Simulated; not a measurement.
Start from `[F][Zn-]1[O]C(C(F)(F)F)=CC(C(F)(F)F)=[O+]1` and change one atom or group to get `FC(F)(F)C1=CC(C(F)(F)F)=[O+][Sn-]([Cl])[O]1`.

PBE0-D4/def2-TZVP geometries, multiplicity 1.

Elements past krypton have def2 core potentials. Scalar relativity is left out up to krypton.

| property | `[F][Zn-]1[O]C(C(F)(F)F)=CC(C(F)(F)F)=[O+]1` |
| --- | --- |
| LUMO energy (PBE/def2-TZVPP) / eV | -4.22 |
| zero-point energy (PBE0-D4/def2-TZVP) / kJ/mol | 182.5 |
| LUMO energy (B3LYP/def2-TZVPP) / eV | -3.65 |
| ideal-gas entropy at 298 K and 1 bar (rigid rotor, harmonic PBE0-D4/def2-TZVP) / J/(mol·K) | 537 |
| HOMO–LUMO gap (ωB97M-V/def2-TZVPP) / eV | 9.50 |
| HOMO energy (B3LYP/def2-TZVPP) / eV | -8.52 |

(1) Give the same properties after the change, and the shifts. (Estimate.)

## Answers

(1) The calculation gave: 
| property | `FC(F)(F)C1=CC(C(F)(F)F)=[O+][Sn-]([Cl])[O]1` | shift |
| --- | --- | --- |
| LUMO energy (PBE/def2-TZVPP) / eV | -4.00 | 0.22 |
| zero-point energy (PBE0-D4/def2-TZVP) / kJ/mol | 179.1 | -3.4 |
| LUMO energy (B3LYP/def2-TZVPP) / eV | -3.43 | 0.22 |
| ideal-gas entropy at 298 K and 1 bar (rigid rotor, harmonic PBE0-D4/def2-TZVP) / J/(mol·K) | 562 | 25 |
| HOMO–LUMO gap (ωB97M-V/def2-TZVPP) / eV | 9.01 | -0.49 |
| HOMO energy (B3LYP/def2-TZVPP) / eV | -7.90 | 0.62 |

With PBE0 the HOMO rises by 0.63 eV and the LUMO rises by 0.20 eV, so the gap narrows by about 0.43 eV. PBE moves the HOMO by 0.47 eV and ωB97M-V by 0.66 eV. Modes under 60 cm⁻¹, often nearly free rotors, make the harmonic entropy too high.

B3LYP here is the variant with VWN-RPA as its local correlation; programs differ in this.

Wall-clock times of runs on species here (16 atoms): PBE0-D4/def2-TZVPP single point (2 runs), 2.1 to 3 s each; B97M-V/def2-TZVPP single point (2 runs), 2.9 to 4.9 s each; wB97M-V/def2-TZVPP single point (2 runs), 3.9 to 5.5 s each; PBE0-D4/def2-TZVP relaxation (2 runs), 11 to 77 s each; PBE0-D4/def2-TZVP vibrational analysis (2 runs), 1.9 to 2.5 min each. They ran on one NVIDIA H100 GPU, with 11 threads of AMD EPYC 7R13 (where recorded). Some hosts were shared, so the times are rough. The program was a development build.
